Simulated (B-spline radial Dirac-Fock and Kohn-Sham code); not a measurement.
**Compton profile of Es⁷³⁺**

System: Es⁷³⁺, configuration [Ar] 3d8.

Level of theory: the impulse approximation on Dirac-Fock orbitals of the configuration average with a finite nucleus; a radial atomic solver. pz is in atomic units of momentum; subshell profiles are per electron, for a selection of subshells; open shells are spread over both j values by their weights.

```
 pz   J total  J 1s1/2   J 3p1/2   J 3p3/2   J 3d5/2
  0    0.5999  0.00658    0.0292    0.0327    0.0218
  1    0.5986  0.00658    0.0292    0.0327    0.0218
1.2    0.5980  0.00658    0.0292    0.0327    0.0218
1.4    0.5973  0.00658    0.0292    0.0327    0.0218
1.6    0.5965  0.00658    0.0292    0.0327    0.0218
1.8    0.5955  0.00658    0.0292    0.0327    0.0218
  2    0.5945  0.00657    0.0291    0.0327    0.0218
2.5    0.5914  0.00657    0.0291    0.0327    0.0218
  3    0.5877  0.00657    0.0291    0.0326    0.0218
  4    0.5781  0.00656    0.0289    0.0323    0.0218
  5    0.5657  0.00654    0.0286    0.0318    0.0218
  7    0.5330  0.00651    0.0274    0.0298    0.0217
 10    0.4674  0.00644    0.0236    0.0240    0.0210
 15    0.3420  0.00626    0.0142    0.0120    0.0176
 20    0.2360  0.00603   0.00639   0.00442    0.0123
 30    0.1149  0.00544   0.00133   0.00161   0.00413
 40   0.06122  0.00475   0.00112   0.00144   0.00116
 60   0.02194  0.00338  0.000673  0.000510  0.000101
100  0.005622  0.00151  0.000119  4.45e-05  2.21e-06
```

J(0) = 0.5999. The 3p3/2 subshell gives the largest part, 22 %.

Mean momentum ⟨p⟩ by subshell (a.u.): 1s1/2 129, 2s1/2 46.0, 2p1/2 59.2, 2p3/2 45.3, 3s1/2 23.3, 3p1/2 27.5, 3p3/2 23.5, 3d3/2 28.0, 3d5/2 26.9.

Values without a named source are computed, but for edge energies of neutral atoms, which are taken from tables.
